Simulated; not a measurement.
The numbers below are computed, except where a source is named.
The darmstadtium anion Ds-, 111 electrons, occupied as [Rn] 5f14 6d9 7s2. Code: a radial shooting solver on a logarithmic mesh with Libxc functionals. Model: scalar-relativistic Kohn-Sham, r2SCAN, spin-polarised, spherical densities, finite nucleus; open shells are filled with parallel spins first (spin-orbit coupling, left out, can overturn this in heavy ions); meta-GGA in the generalised Kohn-Sham scheme; Fermi nuclear charge, rms radius 6.05 fm (estimated from 0.836 A^(1/3) + 0.57 fm); hard spherical wall at 3 bohr.

Radial electron density D(r) = 4 pi r^2 rho(r):

```
   r/bohr * D(r) (the largest magnitude, 228, reaches the edge; | marks zero)
 0.000798 |           *
 0.001056 |               *
 0.001397 |                   *
 0.001834 |                        *
 0.002426 |                              *
  0.00321 |                                   *
 0.004248 |                                       *
  0.00562 |                                         *
 0.007436 |                                       *
 0.009839 |                                    *
  0.01302 |                                  *
  0.01723 |                                      *
  0.02261 |                                               *
  0.02992 |                                                      *
  0.03958 |                                                   *
  0.05237 |                                           *
  0.06929 |                                              *
  0.09169 |                                                      *
   0.1213 |                                             *
   0.1605 |                                    *
   0.2124 |                                          *
   0.2788 |                                 *
   0.3688 |                 *
    0.488 |                *
   0.6457 |             *
   0.8544 |       *
     1.13 |    *
    1.496 |   *
    1.979 | *
    2.619 *
```

D(r) has 5 maxima, at r = 0.00553, 0.0319, 0.0932, 0.219, 0.508 bohr, and minima at 0.0126, 0.0567, 0.159, 0.419 bohr, inside which lie 1.77, 10.51, 30.33, 62.76 electrons.

Cost: the calculation behind this needed 0.34 s on one thread (processor not recorded).
